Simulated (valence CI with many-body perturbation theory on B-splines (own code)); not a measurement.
Db: key properties

Computed by relativistic CI+MBPT: five valence electrons over a frozen Dirac-Fock core [Rn] 5f14, a basis of 7 s, 7 p, 8 d, 6 f, 4 g, 1 h functions for each j, with the one-electron correlation potential Σ1 (screened to all orders), the two-electron term Σ2, the three-electron term Σ3, Breit, model QED; selected single and double excitations, second order for the rest, scaled by the run's own slope (own B-spline code, finite nucleus).

With an open or low-lying d shell, typical errors are a few hundred cm⁻¹, and configurations can be misplaced against each other by 1,000 to 3,000. Among the levels kept, up to 1300 cm⁻¹ of a level comes from second order outside the variational space, and about a tenth of that is noise between levels of different J, which matters for small intervals.

Levels are named by their leading jj configuration (3d3/2^4 stands for four electrons in 3d with j = 3/2), which in mixed levels can hold well under half, so a name can repeat and another be missing.

Rates and lifetimes use the calculated energies. Strong lines usually hold to 10 to 20 %, long lifetimes can be off by a factor of two.

Task: What is the ground level?

Result: (6d3/2^3 7s^2) J=3/2, composition 63 % 6d³7s² ⁴F + 20 % 6d³7s² ²D + 4 % 6d³7s² ²P, g = 0.558.

Task: What are the static dipole polarisabilities of the lowest levels?

Result: (6d3/2^3 7s^2) J=3/2 73.1 (tensor 2.5) bohr³, of which the core gives 3.69. The recommended value for the atom is 42 ± 4 bohr³ (Schwerdtfeger and Nagle, table of static dipole polarizabilities (2023 update)).

Task: What is the ionisation energy?

Result: 7.0567 eV; NIST lists 6.8 ± 0.5 eV (theoretical).

Task: How well does LS coupling describe the low levels?

Result: Among the lowest 20 levels the leading LS term, summed over configurations, holds 59 % on average. For single configurations the figures are 47 % in LS and 64 % in jj coupling. Terms mix most in the J = 5/2 level at 16092 cm⁻¹, where the leading one holds 31 %.

Task: Among levels below 30281 cm⁻¹, which E1 lines absorb most strongly from the ground level?

Result: to (6d3/2 6d5/2 7s^2 7p3/2) J=1/2 at 330.6 nm, f = 0.0231; to (6d3/2^2 7s^2 7p1/2) J=3/2 at 798.5 nm, f = 0.0207; to (6d3/2^3 7s 7p1/2) J=3/2 at 445.7 nm, f = 0.0171.

Run time: the calculation behind this took 18 min (wall time) on one thread of Intel Xeon at 2.3 GHz. The host was shared, so the time is rough.
